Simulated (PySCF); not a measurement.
PySCF input (CCSD(T)/cc-pVDZ):

```python
from pyscf import gto, scf, mp, cc as ccmod

mol = gto.M(
    atom='''
    Si   -0.01469801   -0.50408292   -0.01115471
    O    -0.14847962    1.01906834    0.01640263
    H     1.39360918   -1.09538579    0.02494486
    ''',
    basis='cc-pvdz',
    charge=0,
    spin=1,
    verbose=4,
)

mf = scf.UHF(mol)
mf.conv_tol = 1e-10
mf.max_cycle = 100
mf.kernel()
mo, _, stable, _ = mf.stability(return_status=True)
if not stable:
    mf.kernel(mf.make_rdm1(mo, mf.mo_occ))
mp2 = mp.MP2(mf, frozen=6).run()
cc = ccmod.CCSD(mf, frozen=6)
cc.max_cycle = 100
cc.kernel()
et = cc.ccsd_t()
print(f'E(CCSD(T)) = {cc.e_tot + et:.9f}')
```

End of the output:

```
Extra cycle  E= -364.315751524045  delta_E= -7.73e-12  |g|= 1.4e-06  |ddm|= 2.75e-06
converged SCF energy = -364.315751524045  <S^2> = 0.77672423  2S+1 = 2.026548
uhf_internal: lowest eigs of H = [0.07148477 0.13307358 0.16053763]
<class 'pyscf.scf.uhf.UHF'> wavefunction is stable in the internal stability analysis

******** <class 'pyscf.mp.ump2.UMP2'> ********
nocc = (np.int64(6), np.int64(5)), nmo = (31, 31)
frozen orbitals 6
E(UMP2) = -364.589062978072  E_corr = -0.273311454026959
E(SCS-UMP2) = -364.582290786187  E_corr = -0.266539262142733
E_corr(same-spin) = -0.0708859415649442
E_corr(oppo-spin) = -0.202425512462015

******** <class 'pyscf.cc.uccsd.UCCSD'> ********
CC2 = 0
CCSD nocc = (np.int64(6), np.int64(5)), nmo = (31, 31)
frozen orbitals 6
max_cycle = 100
direct = 0
conv_tol = 1e-07
conv_tol_normt = 1e-06
diis_space = 6
diis_start_cycle = 0
diis_start_energy_diff = 1e+09
Init t2, MP2 energy = -0.2733114574871
Init E_corr(UCCSD) = -0.273311457490174
cycle = 1  E_corr(UCCSD) = -0.26618486448384  dE = 0.00712659301  norm(t1,t2) = 0.129823
cycle = 2  E_corr(UCCSD) = -0.282165507199442  dE = -0.0159806427  norm(t1,t2) = 0.0504656
cycle = 3  E_corr(UCCSD) = -0.281068662710551  dE = 0.00109684449  norm(t1,t2) = 0.0406981
cycle = 4  E_corr(UCCSD) = -0.284143446339946  dE = -0.00307478363  norm(t1,t2) = 0.0166557
cycle = 5  E_corr(UCCSD) = -0.284358602016109  dE = -0.000215155676  norm(t1,t2) = 0.0041318
cycle = 6  E_corr(UCCSD) = -0.284096297161564  dE = 0.000262304855  norm(t1,t2) = 0.00221863
cycle = 7  E_corr(UCCSD) = -0.284126529960463  dE = -3.02327989e-05  norm(t1,t2) = 0.00120818
cycle = 8  E_corr(UCCSD) = -0.284175541985593  dE = -4.90120251e-05  norm(t1,t2) = 0.000580919
cycle = 9  E_corr(UCCSD) = -0.284159506348103  dE = 1.60356375e-05  norm(t1,t2) = 0.000311905
cycle = 10  E_corr(UCCSD) = -0.284160485506167  dE = -9.79158064e-07  norm(t1,t2) = 0.000144994
cycle = 11  E_corr(UCCSD) = -0.284159421578511  dE = 1.06392766e-06  norm(t1,t2) = 5.91915e-05
cycle = 12  E_corr(UCCSD) = -0.284158214891559  dE = 1.20668695e-06  norm(t1,t2) = 3.06625e-05
cycle = 13  E_corr(UCCSD) = -0.284158469981676  dE = -2.55090117e-07  norm(t1,t2) = 1.7288e-05
cycle = 14  E_corr(UCCSD) = -0.284157904191877  dE = 5.65789799e-07  norm(t1,t2) = 9.03941e-06
cycle = 15  E_corr(UCCSD) = -0.284158051802184  dE = -1.47610307e-07  norm(t1,t2) = 5.14961e-06
cycle = 16  E_corr(UCCSD) = -0.284158018591257  dE = 3.32109272e-08  norm(t1,t2) = 2.89864e-06
cycle = 17  E_corr(UCCSD) = -0.284157966346075  dE = 5.22451813e-08  norm(t1,t2) = 1.74955e-06
cycle = 18  E_corr(UCCSD) = -0.284157950026464  dE = 1.63196113e-08  norm(t1,t2) = 8.67312e-07
UCCSD converged
E(UCCSD) = -364.5999094740711  E_corr = -0.2841579500264639
UCCSD(T) correction = -0.0112295285634041
E(CCSD(T)) = -364.611139003
```
